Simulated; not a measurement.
**Worked example: C2BrF3 + CH2BrI → C2HF3 + CHBr2I**

Gas-phase species: C2BrF3 (bromotrifluoroethene) `FC(F)=C(F)Br`, singlet; CH2BrI (bromoiodomethane) `BrCI`, singlet; C2HF3 (trifluoroethylene) `FC=C(F)F`, singlet; CHBr2I `BrC(Br)I`, singlet. The partners trade Br for H; both sit on C, so the bond types are kept.

Shapes, held fixed at every level: PBE0-D4/def2-TZVP. Programs: an electronic-structure code. The zero-point and thermal change to 298 K, harmonic and unscaled (PBE0-D4/def2-TZVP), is -0.3 kJ/mol.

At CCSD(T)/def2-TZVPP; 1 Eh = 2625.50 kJ/mol:

| species | energy (Eh) |
| --- | --- |
| C2BrF3 | -2947.938563 |
| CH2BrI | -2909.076229 |
| C2HF3 | -375.838148 |
| CHBr2I | -5481.173576 |

Problem. Work out ΔH(298 K) of the reaction at this level.

Solution. 
1. Products less reactants: (-375.838148) + (-5481.173576) − [(-2947.938563) + (-2909.076229)] = 0.003068 Eh = +8.1 kJ/mol.
2. With the thermal change: +8.1 + (-0.3) = +7.8 kJ/mol.

Other levels give +2.6 (MP2/def2-TZVPP) to +11.9 kJ/mol (wB97X-V/def2-TZVPP). No measured value is set beside it here. For atoms past krypton def2 sets carry core potentials with scalar relativity. Relativity is left out for Br. Outer-core shells of Br, I are correlated, in sets that cover them unevenly.

Time and hardware: 24 timed runs behind this (inputs of 5 to 6 atoms) took 1.2 to 80 s of wall time each (median 4.2 s), on 2 to 4 threads of Arm Neoverse V2 or Intel Xeon at 2.6 GHz (where recorded). Some hosts were shared, so the times are rough. The program was a development build.
